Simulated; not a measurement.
Reactions of `[CH3][Zn][CH2]Cl`.

Program: an electronic-structure code. Geometries: PBE0-D4/def2-TZVP. ΔE: electronic, gas phase. CCSD(T)/CBS is the MP2 limit (def2-TZVPP, def2-QZVPP) plus CCSD(T) − MP2 in def2-TZVPP, frozen cores. This one scheme is used for every species. Elements past krypton have def2 core potentials. For In, Sn outer-core shells are correlated without core-valence functions, which leaves a few kJ/mol of doubt a bond. Scalar relativity is left out up to krypton. One conformer a species, not always the lowest.

Problem. Order these by ΔE at CCSD(T)/CBS, lowest first. (Best estimate.)
A. `[CH3][Zn][CH2]Cl` + `CC(C)[CH2][AlH2]` → `[CH3][Zn][CH2][AlH2]` + `CC(C)CCl`
B. `[CH3][Zn][CH2]Cl` + `N=CF` → `N=C(F)CCl` + `[CH3][ZnH]`
C. `[CH3][Zn][CH2]Cl` + `[NH2][Sn][F]` → `[F][Zn][CH2]Cl` + `[CH3][Sn][NH2]`
D. `[CH3][Zn][CH2]Cl` + `O[SiH2][SiH2]P` → `[CH3][Zn][PH2]` + `O[SiH2][SiH2]CCl`
E. `[CH3][Zn][CH2]Cl` + `[OH][In]([Cl])[Cl]` → `C[O][In]([Cl])[Cl]` + `Cl[CH2][ZnH]`
F. `[CH3][Zn][CH2]Cl` + `F[Si](F)(F)S` → `[CH3][Zn][S][Si](F)(F)F` + `CCl`

Solution. F (-147.2 kJ/mol), A (-54.5 kJ/mol), D (-35.5 kJ/mol), B (+7.3 kJ/mol), C (+40.7 kJ/mol), E (+94.9 kJ/mol).

Largest T1 diagnostic: 0.017, for `[NH2][Sn][F]`.

Wall-clock times of runs on species here: CCSD(T)/def2-QZVPP single point (2 runs), 28 s to 5.7 min each. They ran on 2 threads of Arm Neoverse V2 (where recorded). Some shared hosts; development build.
